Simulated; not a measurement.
Stepwise reaction of `CO[SiH](Cl)Cl` with water, as a gas-phase model of exchange steps in deposition or etching. ΔE in kJ/mol.

Program: an electronic-structure code. Geometries: PBE0-D4/def2-TZVP. ΔE: electronic, gas phase. CBS: MP2 limit from def2 TZ/QZ plus the TZ coupled-cluster correction, frozen cores. This one scheme is used for every species. Functionals use def2-TZVPP. B3LYP here is the variant with VWN-RPA as its local correlation; programs differ in this. One conformer a species, not always the lowest.

| step | reaction | PBE-D4 | B3LYP-D4 | ωB97M-V | CCSD(T)/CBS |
| --- | --- | --- | --- | --- | --- |
| 1 | `CO[SiH](Cl)Cl` + H₂O → `CO[SiH](O)Cl` + HCl | -0.5 | -8.0 | -7.2 | -5.1 |

Q: Give the row of step 2, `CO[SiH](O)Cl` + H₂O → `CO[SiH](O)O` + HCl. (An estimate is asked.)

A: the program gave:
```json
{"step": "2", "reaction": "`CO[SiH](O)Cl` + H₂O → `CO[SiH](O)O` + HCl", "PBE-D4": "2.3", "B3LYP-D4": "-5.0", "ωB97M-V": "-4.4", "CCSD(T)/CBS": "-2.9"}
```

Q: By hand: ΔE of the 2 steps together at CCSD(T)/CBS.

A: (-5.1) + (-2.9) = -8.0 kJ/mol, or -4.0 kJ/mol a step.

In ΔE the steps differ by no more than 2.2 kJ/mol. PBE-D4 differs from CCSD(T)/CBS by 4.6 to 5.2 kJ/mol a step. Isolated molecules leave out the surface, adducts and barriers. Largest T1 diagnostic: 0.011.

Wall-clock times of runs on species here (2 to 11 atoms): PBE-D4/def2-TZVPP single point (5 runs), 0.25 to 3 s each; PBE0-D4/def2-TZVP vibrational analysis (4 runs), 0.8 s to 2.6 min each. They ran on 2 to 4 threads of AMD EPYC 7R13 or Arm Neoverse V1 (where recorded). Some hosts were shared with other jobs. The program was a development build.
